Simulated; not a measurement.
All-electron atom: Dy3+ in [Xe] 4f9.

Calculated with a radial shooting solver on a logarithmic mesh with Libxc functionals: Dirac Kohn-Sham, PBE, spin-unpolarised, spherical densities, finite nucleus; open shells are shared between the two j in proportion to 2j + 1; Fermi nuclear charge, rms radius 5.2218 fm.

Energy parts (eV):
part                      energy
total                 -331041.33
kinetic                363072.22
electron-nucleus      -814221.73
Hartree                127276.37
exchange-correlation    -7168.19

Orbitals (lengths in bohr, moments of r in powers of bohr; <r^-3> diverges for s and p1/2):
orbital     occ.  eigenvalue (eV)       <r^4>  <r^-3>   <1/r>
1s1/2          2        -53622.75   9.920e-07       -   74.55
2s1/2          2        -8952.190   0.0001553       -   17.86
2p1/2          2        -8516.245  0.00009557       -   17.84
2p3/2          4        -7716.092   0.0001279   11000   15.62
3s1/2          2        -2018.602    0.005960       -   6.524
3p1/2          2        -1828.284    0.005382       -   6.440
3p3/2          4        -1662.128    0.006690    2366   5.876
3d3/2          4        -1334.782    0.004771   400.2   5.757
3d5/2          6        -1298.506    0.005102   352.9   5.618
4s1/2          2        -425.5860      0.1458       -   2.730
4p1/2          2        -350.4430      0.1647       -   2.622
4p3/2          4        -313.1982      0.2047   531.3   2.429
4d3/2          4        -189.3629      0.2875   76.72   2.211
4d5/2          6        -182.5961      0.3086   66.59   2.163
5s1/2          2         -78.1692       4.905       -   1.046
5p1/2          2         -57.2465       7.841       -  0.9300
5p3/2          4         -52.0861       10.01   72.77  0.8648
4f5/2    3.85714         -35.1721       1.806   9.874   1.632
4f7/2    5.14286         -34.2251       1.937   9.488   1.611
5d3/2          0         -25.1283       42.07   5.589  0.6085
5d5/2          0         -24.6454       45.05   4.816  0.5962
6s1/2          0         -23.0883       146.6       -  0.4227

The highest occupied level is 4f7/2 at -34.225 eV. The electron density at the nucleus is 7.403e+05 e/bohr^3.

Cost: the run behind this needed 0.21 s of wall time on one thread (processor not recorded).
